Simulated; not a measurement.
Species: W2+. Configuration: [Xe] 4f14 5d4 (the NIST ground configuration). Method: Dirac Kohn-Sham, PBE, spin-unpolarised, spherical densities, point nucleus; open shells fill j = l - 1/2 first; computed with a radial shooting solver on a logarithmic mesh with Libxc functionals.

Spin-orbit splittings of the eigenvalues, e(l+1/2) - e(l-1/2), with zeta = 2 splitting/(2l+1) and mean radii in bohr:

\begin{tabular}{lrrrrr}
shell & occ. & splitting (eV) & zeta (eV) & <r> j=l-1/2 & <r> j=l+1/2 \\ \hline
2p & 6 & 1353 & 901.9 & 0.06365 & 0.07161 \\
3p & 6 & 292.5 & 195.0 & 0.1906 & 0.2053 \\
3d & 10 & 63.61 & 25.44 & 0.1797 & 0.1842 \\
4p & 6 & 67.79 & 45.20 & 0.4546 & 0.4878 \\
4d & 10 & 12.49 & 4.996 & 0.5047 & 0.5161 \\
4f & 14 & 2.237 & 0.6392 & 0.6031 & 0.6128 \\
5p & 6 & 9.785 & 6.524 & 1.178 & 1.281 \\
5d & 4 & 0.8235 & 0.3294 & 1.855 & 1.914 \\
6p & 0 & 1.062 & 0.7080 & 3.358 & 3.595 \\
\end{tabular}

The run behind this needed 0.25 s of wall time on one thread (processor not recorded).
